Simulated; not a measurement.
Isolated molecules relaxed with PBE0-D4/def2-TZVP; ΔE leaves out vibrations. CCSD(T)/CBS adds triple-zeta CCSD(T) − MP2 to the extrapolated MP2 energy (def2 sets, frozen cores). Functionals use def2-TZVPP. Elements past krypton have def2 core potentials. For Sn outer-core shells are correlated without core-valence functions, which leaves a few kJ/mol of doubt a bond. Each species was taken in one conformer, which may not be the lowest.

Consider the formal exchange of groups at a B–O bond: `B[O][AlH][CH2]S` + `[CH3][SnH3]` → `[BH2][SnH2][CH3]` + `[OH][AlH][CH2]S`.

`B[O][AlH][CH2]S`:

```xyz
11

B    -0.600    0.652    2.421
O    -0.262    0.926    1.160
Al    0.165    1.106   -0.456
C     0.381   -0.498   -1.552
S     0.072   -1.994   -0.597
H    -1.764    0.578    2.720
H     0.263    0.495    3.245
H     0.373    2.565   -1.014
H    -0.307   -0.426   -2.401
H     1.398   -0.498   -1.961
H     0.283   -2.905   -1.564
```

`[CH3][SnH3]`:

```xyz
8

C     1.119    0.172   -0.206
Sn   -0.962   -0.148    0.177
H     1.325    0.048   -1.269
H     1.715   -0.546    0.357
H     1.402    1.181    0.095
H    -1.901    0.972   -0.710
H    -1.408   -1.731   -0.286
H    -1.290    0.053    1.842
```

`[BH2][SnH2][CH3]`:

Z-matrix (Å, degrees):
```
Sn
C 1 2.146
B 1 2.247 2 113.9
H 1 1.717 2 108.3 3 -121.9
H 1 1.716 2 108.4 3 123.2
H 2 1.090 1 110.3 3 179.1
H 2 1.090 1 110.0 3 -60.7
H 2 1.090 1 109.9 3 59.0
H 3 1.195 1 120.4 2 176.5
H 3 1.195 1 121.7 2 -3.8
```

`[OH][AlH][CH2]S`:

```xyz
9

O    -1.225   -1.836    0.606
Al   -0.736   -0.279    1.051
C     0.440    0.779   -0.115
S     0.827   -0.156   -1.605
H    -0.959   -2.260   -0.209
H    -1.261    0.276    2.430
H    -0.061    1.720   -0.363
H     1.352    1.029    0.437
H     1.621    0.729   -2.233
```

Question: Is it downhill or uphill in electronic energy at CCSD(T)/CBS, and by how much? (An estimate is asked.)

Answer: The calculation gave: Uphill: ΔE = +36.1 kcal/mol.

Question: What do these levels give: PBE-D4, PBE0-D4, ωB97X-V, ωB97M-V, PBE0, MP2/def2-TZVPP? (Estimate.)

Answer: Computed: PBE-D4 36.5, PBE0-D4 37.0, ωB97X-V 37.8, ωB97M-V 38.4, PBE0 36.9, MP2/def2-TZVPP 37.1 kcal/mol.

Largest T1 diagnostic among the species: 0.013.

In def2-TZVPP, CCSD(T) changes the Hartree–Fock value by −4.1 kcal/mol (the triples alone add −0.2 kcal/mol) and MP2 changes it by −4.1 kcal/mol.

Wall-clock times of runs on species here (8 to 11 atoms): PBE-D4/def2-TZVPP single point (4 runs), 0.9 to 3.4 s each on 2 to 4 threads; PBE0-D4/def2-TZVPP single point (4 runs), 0.95 to 4.1 s each on 2 to 4 threads; B97M-V/def2-TZVPP single point (3 runs), 2.5 to 13 s each on 2 threads; wB97M-V/def2-TZVPP single point (4 runs), 3.3 to 16 s each on 2 to 4 threads; CCSD(T)/def2-TZVPP single point (4 runs), 12 s to 2 min each on 2 to 4 threads; PBE0-D4/def2-TZVP vibrational analysis (3 runs), 30 s to 2.5 min each on 2 threads. They ran on Arm Neoverse V1 or Arm Neoverse V2 (where recorded). Some hosts were shared, and the program was a development build.
